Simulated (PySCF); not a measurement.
# Ac⁷⁹⁺ (actinium, charge +79): Hartree-Fock from Schrödinger to Dirac-Coulomb-Breit

Occupied: 1s1/2, 2s1/2, 2p1/2, 2p3/2. Hartree-Fock calculated with PySCF 2.14 in an uncontracted even-tempered set (15 s from 24 bohr⁻², ratio 2.7; 13 p from 28 bohr⁻², ratio 2.7), Gaussian nucleus throughout. NR is non-relativistic, sf-X2C the spin-free one-electron X2C Hamiltonian, X2C adds the bare one-electron spin-orbit term, X2C-SNSO screens it by Boettger's factors, DC is four-component Dirac-Coulomb, and the Gaunt and Breit terms are added at first order (total energies over the DC spinors, levels after relaxing the spinors in that mean field). QED terms are absent. Levels marked empty are virtual spinors of this ion.

```csv
level (eV),NR,sf-X2C,X2C,X2C-SNSO
1s1/2,-102052.9,-115453.6,-115403.8,-115406.3
2s1/2,-23565.1,-27524.4,-27511.9,-27512.5
2p1/2,-23099.8,-24402.5,-26941.2,-26867.3
2p3/2,-23099.8,-24402.5,-23493.1,-23512.0
3s1/2 (empty),-9927.5,-11207.6,-11205.3,-11205.4
3p1/2 (empty),-9779.5,-10318.7,-11011.5,-10991.8
3p3/2 (empty),-9779.5,-10318.7,-10063.6,-10068.9
```

Problem. Where do the four-component calculations put these levels?

Solution. 1s1/2: DC -115574.5, DC+Gaunt -115136.0, DC+Breit -115164.2; 2s1/2: DC -27539.8, DC+Gaunt -27488.7, DC+Breit -27492.6; 2p1/2: DC -26892.8, DC+Gaunt -26803.5, DC+Breit -26811.6; 2p3/2: DC -23528.9, DC+Gaunt -23474.2, DC+Breit -23482.4; 3s1/2 (empty): DC -11212.1, DC+Gaunt -11198.1, DC+Breit -11199.9; 3p1/2 (empty): DC -10998.6, DC+Gaunt -10975.3, DC+Breit -10978.2; 3p3/2 (empty): DC -10072.5, DC+Gaunt -10058.1, DC+Breit -10061.1 (eV).

```
Hamiltonian  E (hartree)  E − E(DC) (hartree)  CPU seconds
         NR  -15075.4557            1740.6998         0.37
     sf-X2C  -16752.9064              63.2490         0.23
        X2C  -16807.7299               8.4256         0.23
   X2C-SNSO  -16804.9843              11.1711         0.23
         DC  -16816.1554               0.0000           16
   DC+Gaunt  -16789.7224              26.4330           28
   DC+Breit  -16791.9416              24.2139           77
```

Weight of the small component: 1s1/2 0.118, 2s1/2 0.0283, 2p1/2 0.0283, 2p3/2 0.0245, 3s1/2 0.0114, 3p1/2 0.0112, 3p3/2 0.0102.

Koopmans' value for the highest occupied level at DC+Breit: 23482.4 eV, against an ionisation energy of 23480 ± 140 eV (theoretical estimate listed by NIST; NIST Atomic Spectra Database, ionization energies); the former lacks relaxation, correlation, QED and recoil.

The whole ladder took 130 s of wall time on 1 thread of Intel(R) Xeon(R) Platinum 8175M CPU @ 2.50GHz (shared host), launched as `OMP_NUM_THREADS=1 python relrun2.py TASK.json OUT` (a driver that calls PySCF for each Hamiltonian).
